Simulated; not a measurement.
Species: the praseodymium ion Pr2+. Configuration: [Xe] 4f3.

Method: scalar-relativistic Kohn-Sham, LDA (Slater exchange, Perdew-Wang correlation), spin-polarised, spherical densities, point nucleus; open shells are filled with parallel spins first (spin-orbit coupling, left out, can overturn this in heavy ions); computed with a radial shooting solver on a logarithmic mesh with Libxc functionals.

Energy parts (hartree):
part                       energy
total                  -9230.0387
kinetic                 9801.1386
electron-nucleus      -22374.1625
Hartree                 3551.7679
exchange-correlation    -208.7827

Orbitals (lengths in bohr, moments of r in powers of bohr; <r^-3> diverges for s and p1/2; r(max) is where P^2 peaks):
[
 {"orbital": "1s up", "occ.": "1", "eigenvalue (hartree)": "-1535.671", "<r^-3>": "-", "<r^2>": "0.0007907", "r(max)": "0.01543"},
 {"orbital": "1s down", "occ.": "1", "eigenvalue (hartree)": "-1535.671", "<r^-3>": "-", "<r^2>": "0.0007907", "r(max)": "0.01543"},
 {"orbital": "2s up", "occ.": "1", "eigenvalue (hartree)": "-247.4727", "<r^-3>": "-", "<r^2>": "0.01255", "r(max)": "0.08733"},
 {"orbital": "2s down", "occ.": "1", "eigenvalue (hartree)": "-247.4720", "<r^-3>": "-", "<r^2>": "0.01255", "r(max)": "0.08733"},
 {"orbital": "2p up", "occ.": "3", "eigenvalue (hartree)": "-221.5857", "<r^-3>": "8475", "<r^2>": "0.01001", "r(max)": "0.07029"},
 {"orbital": "2p down", "occ.": "3", "eigenvalue (hartree)": "-221.5853", "<r^-3>": "8475", "<r^2>": "0.01001", "r(max)": "0.07029"},
 {"orbital": "3s up", "occ.": "1", "eigenvalue (hartree)": "-53.73816", "<r^-3>": "-", "<r^2>": "0.08499", "r(max)": "0.2494"},
 {"orbital": "3s down", "occ.": "1", "eigenvalue (hartree)": "-53.71001", "<r^-3>": "-", "<r^2>": "0.08493", "r(max)": "0.2493"},
 {"orbital": "3p up", "occ.": "3", "eigenvalue (hartree)": "-45.53854", "<r^-3>": "1710", "<r^2>": "0.08496", "r(max)": "0.2441"},
 {"orbital": "3p down", "occ.": "3", "eigenvalue (hartree)": "-45.51063", "<r^-3>": "1711", "<r^2>": "0.08489", "r(max)": "0.2440"},
 {"orbital": "3d up", "occ.": "5", "eigenvalue (hartree)": "-33.99593", "<r^-3>": "234.1", "<r^2>": "0.07228", "r(max)": "0.2004"},
 {"orbital": "3d down", "occ.": "5", "eigenvalue (hartree)": "-33.97393", "<r^-3>": "234.3", "<r^2>": "0.07219", "r(max)": "0.2003"},
 {"orbital": "4s up", "occ.": "1", "eigenvalue (hartree)": "-11.06398", "<r^-3>": "-", "<r^2>": "0.4382", "r(max)": "0.5791"},
 {"orbital": "4s down", "occ.": "1", "eigenvalue (hartree)": "-10.98892", "<r^-3>": "-", "<r^2>": "0.4379", "r(max)": "0.5789"},
 {"orbital": "4p up", "occ.": "3", "eigenvalue (hartree)": "-8.38404", "<r^-3>": "371.2", "<r^2>": "0.4957", "r(max)": "0.6046"},
 {"orbital": "4p down", "occ.": "3", "eigenvalue (hartree)": "-8.30850", "<r^-3>": "371.3", "<r^2>": "0.4955", "r(max)": "0.6044"},
 {"orbital": "4d up", "occ.": "5", "eigenvalue (hartree)": "-4.55103", "<r^-3>": "41.59", "<r^2>": "0.6156", "r(max)": "0.6359"},
 {"orbital": "4d down", "occ.": "5", "eigenvalue (hartree)": "-4.47538", "<r^-3>": "41.59", "<r^2>": "0.6161", "r(max)": "0.6355"},
 {"orbital": "4f up", "occ.": "3", "eigenvalue (hartree)": "-0.54309", "<r^-3>": "4.392", "<r^2>": "1.707", "r(max)": "0.6929"},
 {"orbital": "4f down", "occ.": "0", "eigenvalue (hartree)": "-0.47850", "<r^-3>": "4.239", "<r^2>": "1.888", "r(max)": "0.6946"},
 {"orbital": "5s up", "occ.": "1", "eigenvalue (hartree)": "-1.92990", "<r^-3>": "-", "<r^2>": "2.525", "r(max)": "1.347"},
 {"orbital": "5s down", "occ.": "1", "eigenvalue (hartree)": "-1.88074", "<r^-3>": "-", "<r^2>": "2.564", "r(max)": "1.354"},
 {"orbital": "5p up", "occ.": "3", "eigenvalue (hartree)": "-1.27615", "<r^-3>": "52.07", "<r^2>": "3.442", "r(max)": "1.526"},
 {"orbital": "5p down", "occ.": "3", "eigenvalue (hartree)": "-1.23735", "<r^-3>": "50.38", "<r^2>": "3.519", "r(max)": "1.538"},
 {"orbital": "5d up", "occ.": "0", "eigenvalue (hartree)": "-0.50877", "<r^-3>": "2.928", "<r^2>": "7.765", "r(max)": "2.131"},
 {"orbital": "5d down", "occ.": "0", "eigenvalue (hartree)": "-0.48967", "<r^-3>": "2.734", "<r^2>": "8.110", "r(max)": "2.172"},
 {"orbital": "5f up", "occ.": "0", "eigenvalue (hartree)": "-0.14436", "<r^-3>": "0.09747", "<r^2>": "58.12", "r(max)": "6.130"},
 {"orbital": "5f down", "occ.": "0", "eigenvalue (hartree)": "-0.14212", "<r^-3>": "0.1072", "<r^2>": "60.89", "r(max)": "6.323"},
 {"orbital": "6s up", "occ.": "0", "eigenvalue (hartree)": "-0.48879", "<r^-3>": "-", "<r^2>": "14.85", "r(max)": "3.321"},
 {"orbital": "6s down", "occ.": "0", "eigenvalue (hartree)": "-0.47867", "<r^-3>": "-", "<r^2>": "15.21", "r(max)": "3.358"},
 {"orbital": "6p up", "occ.": "0", "eigenvalue (hartree)": "-0.34761", "<r^-3>": "8.193", "<r^2>": "22.02", "r(max)": "4.016"},
 {"orbital": "6p down", "occ.": "0", "eigenvalue (hartree)": "-0.34046", "<r^-3>": "7.928", "<r^2>": "22.67", "r(max)": "4.073"}
]

The highest occupied level is 4f up at -14.778 eV. Spin moment in Bohr magnetons: 3.

Run time: the run behind this needed 0.38 s of wall time on one thread (processor not recorded).
